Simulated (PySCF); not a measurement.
## Electron correlation in Po (polonium, neutral)

[Xe] 4f14 5d10 6s2 6p3 7s1, high-spin 5S determinant (an excited configuration). Calculation: PySCF 2.14, in aug-cc-pVTZ-PP with ECP60MDF (6s5p4d2f, 55 functions); a scalar-relativistic core potential. Frozen: 5s2 5p6 5d10; 6 electrons correlated.

| level | correlation energy (mhartree) |
| --- | --- |
| CCSD | -73.26 |
| (T) | -2.40 |
| CCSD(T) | -75.66 |

Diagnostics: T1 = 0.010, D1 = 0.0334, largest double amplitude 0.032.

Is a single reference adequate?

Yes, within this model without spin-orbit coupling: T1 lies below 0.03 and no double amplitude reaches 0.07.

Spin-orbit coupling is strong in this species, so the high-spin LS determinant is a model state.
